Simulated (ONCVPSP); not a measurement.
## Logarithmic derivatives: Be, ONCV

beryllium (Be), optimised norm-conserving Vanderbilt (ONCV), made with ONCVPSP 4.0.1 (LDA (Perdew-Zunger), scalar-relativistic). Core [He], reference 2s2. Waves: 2s: rc 2.20 bohr, ncon 4, nbas 9, qcut 3.7 1/bohr, 1 projector; p scattering state at 0.47 Ha: rc 1.70 bohr, ncon 4, nbas 8, qcut 4.6 1/bohr, 2 projectors, debl 1.6 Ha; d scattering state at 0.25 Ha: rc 2.58 bohr, ncon 4, nbas 9, qcut 3.3 1/bohr, 2 projectors, debl 3.3 Ha. Local part: polynomial inside 1.10 bohr (lpopt 5, dvloc0 0 Ha). Core correction: Teter function, fcfact 5.5, rcfact 1.3.

In the p channel the program set the typed energies aside and used 0.050, 1.650 Ha.

The phase is arctan(r·R′/R) of the radial function R(r), unwrapped; energies in Ha, scanned from -2 to 5 Ha. A pole is an energy at which the radial function vanishes at the test radius. The pseudo phase is shifted by a multiple of π to meet the all-electron one at the reference energy, and phase errors are pseudo minus all-electron; the curves can meet again beyond the range given. Levels narrower than the energy grid can be missing from the lists of poles.

Q: For each channel, where are the poles, and over which energies does the pseudopotential scatter like the atom?

A:

```
channel  radius (bohr)  reference energy (Ha)  poles, all-electron  poles, pseudo  unbroken range about the reference energy with phases within 0.05 rad  phase error 1 Ha above the reference energy (rad)
      s           2.24                  -0.21           0.74, 4.98     0.67, 2.69                                                              below 0.9                                             -0.032
      p           1.73                   0.05                 1.42           1.42                                                        the whole range                                             -0.000
      d           2.61                   0.25           1.65, 4.92           1.67                                                              below 2.8                                             +0.002
```

Phases in the d channel:

```tsv
E (Ha)	all-electron	pseudo
-1.98	1.348	1.348
-1.80	1.336	1.336
-1.62	1.322	1.323
-1.44	1.306	1.307
-1.26	1.287	1.288
-1.08	1.264	1.264
-0.90	1.235	1.235
-0.72	1.197	1.198
-0.54	1.147	1.147
-0.36	1.076	1.076
-0.18	0.967	0.968
0.00	0.787	0.787
0.18	0.459	0.460
0.36	-0.098	-0.098
0.54	-0.683	-0.682
0.72	-1.043	-1.042
0.90	-1.242	-1.241
1.08	-1.364	-1.362
1.26	-1.446	-1.444
1.44	-1.509	-1.506
1.62	-1.562	-1.559
1.80	-1.611	-1.607
1.98	-1.661	-1.656
2.16	-1.720	-1.713
2.34	-1.798	-1.788
2.52	-1.924	-1.909
2.70	-2.181	-2.153
2.88	-2.858	-2.805
3.06	-3.818	-3.797
3.24	-4.233	-4.229
3.42	-4.404	-4.403
3.60	-4.494	-4.494
3.78	-4.551	-4.551
3.96	-4.592	-4.591
4.14	-4.623	-4.621
4.32	-4.648	-4.645
4.50	-4.670	-4.665
4.68	-4.689	-4.682
4.86	-4.707	-4.698
```

Timing: the ONCVPSP run behind this needed 3.4 s of wall time on one thread (processor not recorded).
